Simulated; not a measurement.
In4+, 45 electrons, occupied as [Ar] 3d10 4s2 4p5.5 4d9 5d0.5 (fractional occupations, a model configuration).

All-electron calculation, scalar-relativistic Kohn-Sham, PBE, spin-polarised, spherical densities, finite nucleus; open shells are filled with parallel spins first (spin-orbit coupling, left out, can overturn this in heavy ions); Fermi nuclear charge, rms radius 4.6156 fm. Program: a radial shooting solver on a logarithmic mesh with Libxc functionals.

Energy parts (Ry):
part                        energy
total                 -11751.14890
kinetic                12248.17375
electron-nucleus      -28234.34071
Hartree                 4550.44759
exchange-correlation    -315.42953

Orbitals (lengths in bohr, moments of r in powers of bohr; <r^-3> diverges for s and p1/2):
orbital	occ.	eigenvalue (Ry)	<r^2>	<r^-3>
1s up	1	-2043.998	0.001195	-
1s down	1	-2043.988	0.001195	-
2s up	1	-309.5754	0.01947	-
2s down	1	-309.5492	0.01947	-
2p up	3	-278.2990	0.01536	4374
2p down	3	-278.2740	0.01536	4374
3s up	1	-62.07149	0.1389	-
3s down	1	-62.05202	0.1389	-
3p up	3	-51.82785	0.1398	801.2
3p down	3	-51.80555	0.1397	801.1
3d up	5	-35.92575	0.1249	110.0
3d down	5	-35.89667	0.1248	110.0
4s up	1	-12.80543	0.7981	-
4s down	1	-12.69016	0.7987	-
4p up	3	-9.71398	0.9364	144.6
4p down	2.5	-9.60026	0.9384	144.4
4d up	5	-5.19016	1.383	14.12
4d down	4	-5.08542	1.394	14.04
5s up	0	-3.53641	4.669	-
5s down	0	-3.46971	4.652	-
5p up	0	-2.80220	6.111	21.53
5p down	0	-2.73270	6.030	21.83
5d up	0.5	-1.82859	10.70	1.907
4f up	0	-1.49634	8.421	0.3393
6d up	0	-1.00952	35.22	0.8297

The highest occupied level is 5d up at -24.879 eV. The configuration is held as typed, so some empty levels lie below it. Summed over all electrons, <r^2> = 27.10 bohr^2, which gives a Langevin (diamagnetic) susceptibility term of -21.5 x 10^-6 cm^3/mol. Spin moment in Bohr magnetons: 2. The electron density at the nucleus is 1.795e+05 e/bohr^3 (large components only). The spin density at the nucleus is -0.9072 e/bohr^3 (1s -0.5222, 2s -0.5059, 3s 0.3562, 4s -0.2352).

Run on one thread of a shared host, so times are rough (Intel(R) Xeon(R) Platinum 8375C CPU @ 2.90GHz): 0.23 s of CPU time, 0.23 s wall, 15 iterations on 2228 mesh points.
